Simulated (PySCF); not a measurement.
Predicted microwave data (PBE0-D3(BJ)/def2-SVP geometry optimisation, gas phase (PySCF 2.14.0)) for one isomer of C9H7N:

| Property | Result |
| --- | --- |
| Rotational constants | A = 2822, B = 1129, C = 1121 MHz |
| Dipole components | \|μa\| = 4.53 D, \|μb\| = 0.40 D, \|μc\| = 0.00 D |
| Inertial defect | -176.08 u·Å² |
| κ | -0.99 |

Question: Which structure is it? (One computed conformer of each.)
A. `c1ccc2ncccc2c1`
B. `[H]/[N:9]=[CH:8]\[c:7]1[cH:6][cH:5][cH:4][c:3]([C:2]#[CH:1])[cH:10]1` with C6–C7–C8–N9 180°
C. `[N:1]#[C:2]/[CH:3]=[CH:4]/[c:5]1[cH:6][cH:7][cH:8][cH:9][cH:10]1` with C3–C4–C5–C6 1°
D. `N#CC1=C[C@H]2C=C[C@@H]1C=C2`
E. `[CH:1]#[C:2][C:3]#[C:4][CH2:5][n:6]1[cH:7][cH:8][cH:9][cH:10]1` with C4–C5–N6–C7 86°

Answer: D. It is N#CC1=C[C@H]2C=C[C@@H]1C=C2, a near-prolate asymmetric top, point group Cs. The candidates at the same level (rigid rotor, commonest isotopes):

```csv
SMILES,A (MHz),B (MHz),C (MHz),μa (D),μb (D),μc (D),Δ (u·Å²),point group,rotor
N#C/C=C/c1ccccc1,5119,605.9,541.7,5.18,0.52,0.00,0.00,Cs,near-prolate asymmetric top
[H]/N=C\c1cccc(C#C)c1,2283,975.0,683.2,1.98,1.67,0.00,0.00,Cs,asymmetric top
N#CC1=C[C@H]2C=C[C@@H]1C=C2,2822,1129,1121,4.53,0.40,0.00,-176.08,Cs,near-prolate asymmetric top
C#CC#CCn1cccc1,3583,575.9,558.1,0.93,1.34,0.00,-112.93,Cs,near-prolate asymmetric top
c1ccc2ncccc2c1,3156,1273,907.1,0.21,1.99,0.00,0.00,Cs,asymmetric top
```

`N#C/C=C/c1ccccc1` has A 81 % too high; `[H]/N=C\c1cccc(C#C)c1` has C 39 % too low; `C#CC#CCn1cccc1` has C 50 % too low; `c1ccc2ncccc2c1` has C 19 % too low. In the right answer the mirror of this Cs structure is the ab plane, so μc vanishes by symmetry. No structure here is proved a minimum.

Timing: 5 timed runs behind this (PBE0-D3(BJ)/def2-SVP geometry optimisation; inputs of 17 atoms) needed 43 s to 2.2 min of wall time each (median 65 s), on one thread of Arm Neoverse V1 or Arm Neoverse V2 (where recorded). Some hosts were shared with other jobs, which can slow a run.
